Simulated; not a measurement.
Results of a calculation; reference values are marked as such.
Orbital eigenvalues (eV) of the thorium ion Th2+, [Rn] 5f1 6d1, at several levels of relativity; Dirac values are averaged over j with weights 2j + 1. Spin-unpolarised spherical Kohn-Sham, PBE, point nucleus unless stated (finite: rms radius 5.7848 fm), a radial shooting solver on a logarithmic mesh with Libxc functionals. A level marked "c x" has the speed of light scaled by that factor and shares open shells by 2j + 1; other Dirac levels either fill j = l - 1/2 first or share by 2j + 1.

shell	non-rel.	Dirac, 2j+1 shares	Dirac, c x 1.5	Dirac, c x 2	change of magnitude, last against first (%)
4p	-913.86	-1003.3	-948.72	-932.71	+2.06
4d	-685.52	-672.35	-680.60	-682.90	-0.38
4f	-370.47	-335.91	-355.80	-362.33	-2.20
5s	-232.30	-290.23	-253.72	-243.70	+4.91
5p	-185.89	-202.04	-192.05	-189.20	+1.78
5d	-105.54	-99.032	-102.86	-104.07	-1.39
6s	-45.412	-55.675	-49.106	-47.363	+4.30
6p	-32.592	-34.504	-33.255	-32.938	+1.06
5f	-18.728	-13.557	-16.355	-17.382	-7.19
6d	-14.618	-13.712	-14.194	-14.377	-1.65
7s (empty)	-12.443	-14.290	-13.111	-12.797	+2.84
7p (empty)	-9.4869	-9.9288	-9.6461	-9.5710	+0.89

Cost: 4 timed runs behind this took 0.2 to 0.32 s of wall time each, on one thread (processor not recorded).
